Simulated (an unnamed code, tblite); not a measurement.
Forces on Ti(C5H4vinyl)Cl3 (C7H7Cl3Ti) at its PBE-D4/def2-SVP geometry. Total charge 0; singlet.

The xTB rows come from tblite. The restricted singlet is unstable towards broken spin symmetry in Hartree–Fock (as tested in another run); at HF/def2-TZVP this wasn't settled.

GFN1-xTB (tblite), largest force 0.68 eV/Å:

```xyz
18
positions Å, forces eV/Å
Ti    0.996   -1.199   -0.381   -0.243    0.097    0.108
C    -0.580    0.536   -0.031    0.341   -0.383   -0.057
C    -0.271    1.844   -0.605    0.150    0.619    0.125
C     0.416    2.831    0.010   -0.203   -0.386   -0.156
C    -1.250   -0.529   -0.726    0.409   -0.166    0.018
C    -1.273   -1.675    0.110    0.498    0.155   -0.129
C    -0.627   -1.334    1.339    0.400    0.051   -0.369
C    -0.202    0.018    1.255    0.201   -0.249   -0.244
H    -0.637    2.001   -1.634    0.116   -0.069    0.503
H     0.606    3.788   -0.499   -0.088   -0.573    0.339
H     0.826    2.717    1.026   -0.265    0.118   -0.610
H    -1.629   -0.470   -1.753   -0.108    0.033    0.474
H    -1.668   -2.662   -0.154   -0.090    0.448    0.189
H    -0.440   -2.018    2.176   -0.299    0.338   -0.204
H     0.355    0.560    2.026   -0.428   -0.123   -0.159
Cl    1.199   -0.878   -2.568    0.065   -0.143    0.662
Cl    1.419   -3.356   -0.089   -0.013    0.599   -0.139
Cl    2.760   -0.175    0.497   -0.442   -0.365   -0.351
```

GFN2-xTB (tblite), largest force 0.84 eV/Å:

```
Ti -0.337 0.301 0.125
C 0.303 -0.355 -0.034
C 0.266 0.592 0.165
C -0.183 -0.345 -0.193
C 0.405 -0.131 0.030
C 0.473 0.107 -0.099
C 0.373 0.004 -0.357
C 0.191 -0.209 -0.240
H 0.143 -0.072 0.556
H -0.113 -0.700 0.389
H -0.321 0.095 -0.735
H -0.119 0.038 0.456
H -0.102 0.431 0.188
H -0.301 0.325 -0.187
H -0.439 -0.132 -0.167
Cl 0.166 -0.212 0.786
Cl 0.063 0.769 -0.212
Cl -0.467 -0.506 -0.473
```

HF/def2-TZVP (unnamed code), largest force 1.93 eV/Å:

```
Ti -0.667 0.140 0.321
C 0.017 -1.338 0.457
C 0.558 1.848 -0.047
C -0.541 -0.780 -0.455
C 0.026 0.089 0.349
C 0.116 0.252 -0.048
C 0.075 0.221 -0.169
C -0.295 -0.131 -0.168
H 0.351 -0.088 0.949
H -0.180 -0.881 0.437
H -0.397 0.130 -0.939
H 0.346 -0.077 0.973
H 0.354 0.931 0.241
H -0.182 0.646 -0.769
H -0.543 -0.543 -0.732
Cl 0.199 -0.009 -0.508
Cl 0.239 -0.519 -0.006
Cl 0.523 0.108 0.113
```

Wall times with 18 atoms in the input: unnamed code, 46 s on 4 threads, on Arm Neoverse V1. Each time covers all that its run computed. The hosts were shared, and the unnamed code was a development build.
